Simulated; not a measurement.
Consider the redistribution: `[F][GeH]([F])[Cl]` + `C=C[CH2][GaH2]` → `C=C[CH2][GeH]([F])[F]` + `[Cl][GaH2]`.

Computed with an electronic-structure code on PBE0-D4/def2-TZVP structures; ΔE is electronic, products minus reactants. CBS: MP2 limit from def2 TZ/QZ plus the TZ coupled-cluster correction, frozen cores. Functionals use def2-TZVPP. For Ga, Ge outer-core shells are correlated without core-valence functions, which leaves a few kJ/mol of doubt a bond. Scalar relativity is left out up to krypton. One conformer a species, not always the lowest.

`[F][GeH]([F])[Cl]`:

Cartesian coordinates in Å:
```
F 0.877 -1.428 -0.291
Ge -0.071 -0.050 0.082
F 0.893 0.885 1.145
Cl -0.331 1.055 -1.696
H -1.368 -0.462 0.759
```

`C=C[CH2][GaH2]`:

```xyz
11

C     1.028   -0.935    0.454
C    -0.312   -0.746    0.410
C    -1.045   -0.172   -0.721
Ga    0.020    1.455   -0.152
H     1.517   -1.233    1.373
H     1.639   -0.888   -0.441
H    -0.859   -0.835    1.347
H    -0.706   -0.482   -1.706
H    -2.124   -0.174   -0.620
H    -0.401    2.247    1.126
H     1.244    1.761   -1.070
```

`C=C[CH2][GeH]([F])[F]`:

Cartesian coordinates in Å:
```
C 0.885 -0.895 -1.679
C 0.797 0.103 -0.809
C 0.515 -0.058 0.645
Ge -1.299 0.501 1.054
F -1.526 0.464 2.770
F -1.447 2.175 0.639
H 1.073 -0.711 -2.729
H 0.781 -1.931 -1.370
H 0.907 1.125 -1.162
H 1.169 0.563 1.262
H 0.622 -1.097 0.967
H -2.476 -0.237 0.411
```

`[Cl][GaH2]`:

Z-matrix (Å, degrees):
```
Ga
Cl 1 2.149
H 1 1.556 2 115.2
H 1 1.556 2 115.2 3 -180.0
```

CCSD(T)/CBS gives -14.9 kcal/mol.

(1) Another level gave -12.9 kcal/mol. Which?
A. r2SCAN-D4/def2-TZVPP
B. RPA@PBE/def2-TZVPP
C. B2PLYP/def2-TZVPP
D. BLYP/def2-TZVPP

Largest T1 diagnostic among the species: 0.013.

Results:

(1) A. r2SCAN-D4 -12.9, RPA@PBE/def2-TZVPP -14.3, BLYP -16.9, B2PLYP -15.9 kcal/mol.

From BLYP to BHLYP (50 % exact exchange), in def2-TZVPP and without D4, ΔE moves by −1.6 kcal/mol. At CCSD(T), def2-SVP lies −3.1 kcal/mol from the extrapolated value and def2-TZVPP +0.2 kcal/mol.

CCSD(T)/CBS has its own doubt, a few kJ/mol and more with outer-core shells, so smaller differences from it don't rank the levels.

Wall-clock times of runs on species here (4 to 12 atoms): PBE0-D4/def2-TZVPP single point (4 runs), 0.6 to 2.9 s each on 2 to 4 threads, plus one NVIDIA H100 GPU for one of the runs; PBE0-D4/def2-TZVP vibrational analysis (4 runs), 6 s to 2.4 min each on 2 to 4 threads, plus one NVIDIA H100 GPU for one of the runs. The processor was Arm Neoverse V2 (where recorded). Some hosts and some GPUs were shared, so the times are rough. The program was a development build.
